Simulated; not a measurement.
Gas-phase electronic energies from the program, PBE0-D4/def2-TZVP geometries. CBS: MP2 limit from def2 TZ/QZ plus the TZ coupled-cluster correction, frozen cores. This one scheme is used for every species. DFT in def2-TZVPP. Each species was taken in one conformer, which may not be the lowest. Close contacts that the SMILES don't draw, and that count in the energies: S···B 2.18 Å in `[SiH3][SiH2]BC=S`.

Reaction (hydrogenolysis of a B–C bond): `[SiH3][SiH2]BC=S` + H₂ → `B[SiH2][SiH3]` + `C=S`

`[SiH3][SiH2]BC=S`:

Cartesian coordinates in Å:
```
Si 1.189 -1.410 -1.076
Si -0.335 0.361 -0.951
B -0.204 1.180 0.886
C -1.346 1.027 1.862
S -0.595 -0.292 2.450
H 0.844 -2.448 -0.067
H 1.188 -2.049 -2.421
H 2.564 -0.916 -0.788
H -1.701 -0.173 -1.228
H -0.015 1.362 -2.011
H 0.704 1.915 1.152
H -2.293 1.442 2.191
```

H₂:

Cartesian coordinates in Å:
```
H -0.021 0.105 0.357
H 0.021 -0.105 -0.357
```

`B[SiH2][SiH3]`:

Z-matrix (Å, degrees):
```
Si
Si 1 2.356
B 1 1.988 2 102.8
H 1 1.490 2 107.3 3 -121.5
H 1 1.490 2 107.3 3 121.4
H 2 1.488 1 110.0 3 -178.7
H 2 1.487 1 110.4 3 61.4
H 2 1.487 1 110.5 3 -58.7
H 3 1.195 1 120.8 2 87.2
H 3 1.195 1 120.9 2 -87.0
```

`C=S`:

```xyz
4

C     0.065   -0.086   -0.018
S    -0.887    1.171    0.247
H    -0.288   -1.113    0.080
H     1.110    0.028   -0.309
```

```json
{"level": "PBE-D4", "ΔE (eV)": "0.58"}
{"level": "PBE", "ΔE (eV)": "0.48"}
```

(1) What does CCSD(T)/CBS give? (Estimate.)

Largest T1 diagnostic among the species: 0.020.

Results:

(1) The calculation gave: +0.28 eV. The listed levels differ from it by 0.30, 0.20 eV.

The D4 term adds +0.17 eV with B3LYP and +0.09 eV with PBE0; it sums over pairs of atoms, weighted by their polarisabilities, and B3LYP, whose exchange is more repulsive, gets the larger term. In def2-TZVPP, CCSD(T) changes the Hartree–Fock value by +0.61 eV (the triples alone add +0.15 eV) and MP2 changes it by +0.77 eV. From PBE to PBE0 (25 % exact exchange), in def2-TZVPP and without D4, ΔE moves by −0.14 eV.

B3LYP here is the variant with VWN-RPA as its local correlation; programs differ in this.

CCSD(T)/CBS has its own doubt, a few kJ/mol and more with outer-core shells, so smaller differences from it don't rank the levels.

Wall-clock times of runs on species here (2 to 12 atoms): PBE-D4/def2-TZVPP single point (4 runs), 0.1 to 3.2 s each on 2 to 4 threads; PBE0-D4/def2-TZVPP single point (4 runs), 0.05 to 3.6 s each on 2 to 4 threads; PBE0-D4/def2-TZVP relaxation (4 runs), 0.15 to 58 s each on 2 to 4 threads; PBE0-D4/def2-TZVP vibrational analysis (3 runs), 0.15 s to 2 min each on 2 threads; CCSD(T)/def2-TZVPP single point (4 runs), 0.1 s to 2.4 min each on 2 to 4 threads. They ran on Arm Neoverse V1 or Arm Neoverse V2 (where recorded). Some hosts were shared with other jobs. The program was a development build.
